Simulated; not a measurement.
Task: The table gives one normalised radial function P(r) = r R(r) of Rg3+ in [Rn] 5f13 6d8 7s1 (r in bohr). Method: scalar-relativistic Kohn-Sham, PBE, spin-polarised, spherical densities, finite nucleus; open shells are filled with parallel spins first (spin-orbit coupling, left out, can overturn this in heavy ions); Fermi nuclear charge, rms radius 6.05 fm (estimated from 0.836 A^(1/3) + 0.57 fm); computed with a radial shooting solver on a logarithmic mesh with Libxc functionals.

r,P
0.001794,0.0000
0.002831,0.0000
0.004466,0.0000
0.007047,0.0002
0.01121,0.0008
0.01768,0.0040
0.0279,0.0181
0.04402,0.0709
0.07,0.2318
0.1104,0.5411
0.1743,0.7538
0.2749,0.2444
0.4373,-0.9138
0.6899,-1.2879
1.089,-0.6727
1.717,-0.1504
2.731,-0.0112
4.309,-0.0002
6.799,0.0000

Which n and l does it have? It may be an empty orbital.

Result: n = 5, l = 3: the number of nodes gives n - l - 1 = 1, the rise at small r (about r^(l+1), flatter next to the nucleus through relativity) gives l, and the extent must fit the shell. The curve is that of 5f up; the table hardly tells the two spins apart. 5f up: eigenvalue -106.79 eV, 1 radial node at r = 0.305 bohr, <r> = 0.720 bohr, 90 % of the charge inside 1.08 bohr.

Timing: the calculation behind this needed 0.41 s on one thread (processor not recorded).
